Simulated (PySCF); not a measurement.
## Removing the step error of a finite difference

System: CH5Cl2NSi, singlet, at a GFN2-xTB geometry, atoms displaced at random by about 0.03 Å a coordinate. Level: PySCF with PBE0/STO-3G, gradient. Sums are taken with unrounded values, so a last digit can differ.

Central differences of the energy along y of atom 10 gave a gradient component of 0.053564 Eh/bohr at step 0.05 and 0.056429 Eh/bohr at step 0.2 (atomic units).

Question: Extrapolate to zero step.

Answer: The leading error of a symmetric difference goes as h², so A(h) = A0 + c h². Then c = (0.056429 - (0.053564))/(0.2² - 0.05²) = 0.0764 (atomic units) and A0 = 0.053564 - c × 0.05² = 0.053373 Eh/bohr. The analytic value from the same program and level (with grid response) is 0.053371 Eh/bohr: the smaller step missed it by 0.000193, the extrapolation by 0.000002.
